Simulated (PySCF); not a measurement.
Bond curve of AtSe

Set-up: PySCF, scalar-relativistic core potentials, basis sets At def2-SVP with ECP60, Se def2-SVP. Energies in eV from At + Se in their ground configurations at the same level. State: ²Π (doublet), unpaired electrons π ↑.

```tsv
R (Å)	r²SCAN
2.213	-0.799
2.316	-1.545
2.419	-1.943
2.496	-2.080
2.573	-2.120
2.650	-2.088
2.753	-1.967
2.882	-1.740
3.036	-1.415
3.242	-0.976
```

**Question.** Put a parabola through the three lowest points of the r²SCAN curve and estimate Re, k and ωe (reduced mass 57.89 u; 1 eV/Å² = 0.16022 mdyn/Å; ωe = 1302.8·√(k/μ) cm⁻¹).

**Answer.** Through R = 2.496, 2.573, 2.65 Å the second-order coefficient is 6.07 eV/Å², so Re ≈ 2.577 Å, k ≈ 1.95 mdyn/Å and ωe ≈ 239 cm⁻¹. A polynomial fit of higher order to the unrounded r²SCAN energies gives Re = 2.573 Å, k = 1.92 mdyn/Å, ωe = 237 cm⁻¹; anharmonicity and rounding make the difference.

The higher-order fit for each curve: r²SCAN: Re = 2.573 Å, ωe = 237 cm⁻¹, De = 2.12 eV.

These are scalar-relativistic numbers at best; spin–orbit coupling would shift them, the dissociation energy most. The state was picked by a PBE0 search and need not be the measured ground state.
